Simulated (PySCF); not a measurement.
Species: C10H13CuF6O2Si (singlet state).
Cartesian coordinates in Å at the PBE0-D3(BJ)/def2-SVP level; atoms count from 1:
```
atom  x, y, z in Å
Cu1   -0.152   -0.199   -1.248
O2     1.501    0.185   -0.253
C3     2.053    1.310   -0.250
C4     3.284    1.375    0.665
F5     4.219    0.535    0.229
F6     2.947    1.011    1.901
F7     3.818    2.593    0.725
C8     1.689    2.460   -0.959
C9     0.586    2.492   -1.825
C10    0.290    3.806   -2.568
F11    0.414    3.622   -3.880
F12    1.112    4.793   -2.212
F13   -0.956    4.198   -2.318
O14   -0.221    1.576   -2.094
H15    2.285    3.360   -0.836
C16   -1.716   -1.401   -1.699
C17   -0.893   -2.011   -0.766
Si18  -1.136   -1.922    1.115
C19   -2.348   -3.269    1.619
C20   -1.842   -0.227    1.532
C21    0.524   -2.164    1.948
H22   -2.592   -0.813   -1.396
H23   -1.678   -1.664   -2.763
H24   -0.175   -2.751   -1.150
H25   -2.514   -3.253    2.708
H26   -3.322   -3.134    1.123
H27   -1.966   -4.267    1.352
H28   -1.137    0.577    1.265
H29   -2.031   -0.152    2.615
H30   -2.796   -0.034    1.017
H31    0.965   -3.139    1.686
H32    1.226   -1.375    1.638
H33    0.418   -2.127    3.043
```

Computed with PySCF 2.14.0, PBE0-D3(BJ)/def2-SVP geometry optimisation, gas phase.

Q: Which atoms are bound to Cu1, and at what distances?

A: 4 atoms: O14 1.967 Å, O2 1.967 Å, C17 2.016 Å, C16 2.024 Å. The nearest atom not counted as bound is H22, at 2.52 Å.

Q: List the angles at Cu1.

A: 
| angle | degrees | distance of the outer atoms (Å) |
| --- | --- | --- |
| O14–Cu1–C17 | 154.3 | 3.88 |
| O2–Cu1–C16 | 151.4 | 3.87 |
| O14–Cu1–C16 | 114.4 | 3.35 |
| O2–Cu1–C17 | 111.3 | 3.29 |
| O2–Cu1–O14 | 94.1 | 2.88 |
| C16–Cu1–C17 | 40.1 | 1.39 |

Q: Describe the arrangement about Cu1 in numbers.

A: Angles from 40.1° to 154.3°; τ4 = (360° − α − β)/141° = 0.39 with α and β the two widest (0 for a square, 1 for a tetrahedron). Some of the bound atoms are bonded to each other.

Q: What are the other bond lengths?

A: O2–C3, C9–O14 1.251 Å; C3–C4, C9–C10 1.537 Å; C3–C8, C8–C9 1.401 Å; C4–F5 and 5 like bonds 1.331 Å; C16–C17 1.386 Å; C17–Si18 1.899 Å; Si18–C19, Si18–C21 1.877 Å; Si18–C20 1.883 Å. (A selection.)

Q: Give some angles away from the centre.

A: Cu1–O2–C3 123.1°, O2–C3–C4 113.1°, O2–C3–C8 128.5°, C4–C3–C8 118.4°, C3–C4–F5 110.0°, C3–C4–F7 112.8°, F5–C4–F6 108.1°, C3–C8–C9 122.4°, C8–C9–O14 128.5°, Cu1–C16–C17 69.6°.

Q: What are the rotational constants (commonest isotopes, rigid rotor)?

A: A = 325.6, B = 188.6, C = 135.4 MHz: an asymmetric top.

Point group: C1 (no symmetry element, even within 0.4 Å). Charge 0, singlet. No PBE0-D3(BJ)/def2-SVP frequencies stand behind this structure, so it isn't proved a minimum.

Hardware: 2 threads of an Intel Xeon 6975P-C, no GPU (shared host). This is the geometry optimisation.
